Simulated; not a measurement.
Reaction (ligand exchange at a Zn–C bond): `S[CH2][ZnH]` + silanol → `[SiH3][O][ZnH]` + CH₃SH

Computed with an electronic-structure code on PBE0-D4/def2-TZVP structures; ΔE is electronic, products minus reactants. CCSD(T)/CBS adds triple-zeta CCSD(T) − MP2 to the extrapolated MP2 energy (def2 sets, frozen cores). This one scheme is used for every species. DFT in def2-TZVPP. Scalar relativity is left out up to krypton. One conformer a species, not always the lowest.

`S[CH2][ZnH]`:

```xyz
7

S    -0.908    1.446   -0.361
C    -0.483   -0.063    0.566
Zn    1.235   -0.713   -0.085
H    -0.754    0.975   -1.609
H    -1.314   -0.769    0.548
H    -0.370    0.277    1.599
H     2.593   -1.154   -0.659
```

`O[SiH3]`:

Cartesian coordinates in Å:
```
O 0.727 -1.040 -0.179
Si -0.340 0.192 0.060
H 1.653 -0.817 -0.281
H -0.031 0.955 1.300
H -1.673 -0.442 0.179
H -0.337 1.151 -1.079
```

`[SiH3][O][ZnH]`:

Cartesian coordinates in Å:
```
Si -1.081 -0.130 -0.373
O 0.233 0.374 0.426
Zn 1.963 0.321 0.762
H -0.867 -0.110 -1.850
H -2.235 0.756 -0.060
H -1.449 -1.525 0.008
H 3.436 0.313 1.086
```

CH₃SH:

Z-matrix (Å, degrees):
```
C
S 1 1.806
H 1 1.089 2 111.5
H 1 1.089 2 111.5 3 -123.8
H 1 1.090 2 106.2 3 118.1
H 2 1.342 1 97.1 3 61.9
```

| level | ΔE (kJ/mol) |
| --- | --- |
| r2SCAN-D4 | -94.8 |
| r2SCAN0-D4 | -96.2 |
| revPBE | -85.7 |
| r2SCANh | -95.4 |
| CAM-B3LYP | -102.3 |
| CCSD/def2-SVP | -116.4 |
| CCSD(T)/def2-TZVPP | -97.9 |
| HF/CBS(def2) | -121.7 |

(1) What does CCSD(T)/CBS give? (Estimate.)

Largest T1 diagnostic among the species: 0.016.

Results:

(1) Computed: -96.7 kJ/mol. The listed levels differ from it by 1.9, 0.5, 11.0, 1.3, -5.6, -19.7, -1.2, -25.0 kJ/mol.

From PBE to PBE0 (25 % exact exchange), in def2-TZVPP and without D4, ΔE moves by −4.6 kJ/mol. At CCSD(T), def2-SVP lies −17.2 kJ/mol from the extrapolated value and def2-TZVPP −1.2 kJ/mol.

Wall-clock times of runs on species here (6 to 7 atoms): CCSD(T)/def2-SVP single point (2 runs), 0.2 to 0.4 s each; PBE0-D4/def2-TZVPP single point (4 runs), 0.35 to 4.1 s each; r2SCAN-D4/def2-TZVPP single point (4 runs), 0.65 to 7 s each; CCSD(T)/def2-TZVPP single point (2 runs), 1.4 to 5.5 s each; PBE0-D4/def2-TZVP relaxation (4 runs), 2.7 to 29 s each; PBE0-D4/def2-TZVP vibrational analysis (4 runs), 7.5 s to 1.9 min each. They ran on 2 to 4 threads of Arm Neoverse V1 or Intel Xeon 6975P-C (where recorded). Some hosts were shared, and the program was a development build.
